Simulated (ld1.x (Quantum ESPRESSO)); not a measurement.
**Before and after: ultrasoft potential for At (Z = 85)**

* Element: astatine (At)
* Generator: ld1.x (Quantum ESPRESSO) 7.5
* Type: ultrasoft
* Functional: PBE
* Relativity: scalar-relativistic
* Frozen core: [Xe] 4f14 5d10
* Valence charge: 7
* Reference configuration: 6s2 6p3.5 (charge +1.5)
* Partial waves: 6s (bound): rcut 1.30, rcutus 1.75 bohr; 6s channel at 2.2 Ry: rcut 1.30, rcutus 1.75 bohr; 6p (bound): rcut 1.60, rcutus 2.10 bohr; 6p channel at 0.35 Ry: rcut 1.60, rcutus 2.10 bohr; 6d channel at 0.35 Ry: rcut 2.15, rcutus 2.25 bohr
* Local potential: all-electron potential smoothed inside 1.80 bohr (lloc = -1)
* Core correction: Bessel-smoothed model core inside 1.45 bohr
* Augmentation charge: built from norm-conserving waves at rcut, not smoothed further

Change: all radii but the core radius scaled by about 1.13 (s 1.98, p 2.38, d 2.56 bohr, rcut 1.48/1.82/2.44); local potential all-electron potential smoothed inside 2.04 bohr (lloc = -1).

Cutoffs: the cutoffs (Ry, on a coarse ladder) from which the occupation-weighted sum of valence levels, in a spherical-Bessel basis at the reference potential, stays within 10 and 1 mRy of its value at 400 Ry; they do not see the model core or the augmentation charge, which bear on the density cutoff. Errors are all-electron minus pseudo energies relative to the spin-unpolarised reference configuration.

Task: How do hardness, ghosts and transferability respond?

Result: The potential gets softer (15 Ry and 30 Ry → 8 Ry and 18 Ry); of the 7 tests that both files solve, the error grows in 1 and shrinks in 3 by more than 15 % and 0.3 meV (median size 9.7 → 9.1 meV); neither file shows a bound ghost. A larger radius leaves more room for a smooth pseudo-wave, so fewer plane waves are needed.

```tsv
quantity	base	changed
cutoff, loose	15 Ry	8 Ry
cutoff, tight	30 Ry	18 Ry
loose cutoff by channel (10 mRy a level)	s 12 Ry, p 6 Ry	s 6 Ry, p 6 Ry
bound ghosts	none	none
error for 6s2 6p5, meV [ΔE -18.76 eV]	-7.0	-4.8
error for 6s2 6p4, meV [ΔE -8.28 eV]	+1.2	+1.6
error for 6s2 6p3, meV [ΔE 10.43 eV]	-9.7	-9.1
error for 6s2 6p1, meV [ΔE 75.17 eV]	-238	-213
error for 6s1 6p5, meV [ΔE 5.26 eV]	-32	-20
error for 6s2 6p2, meV [ΔE 38.05 eV]	-74	-67
error for 6s2 6p4.5, meV [ΔE -14.49 eV]	-2.1	-0.9
lowest overlap eigenvalue by channel	s 0.62, p 0.50, d 1.00	s 0.50, p 0.43, d 0.96
```

Time and hardware: of two timed runs behind this, the shorter took 1.8 s of wall time and the longer 1.9 s, on one thread (processor not recorded).
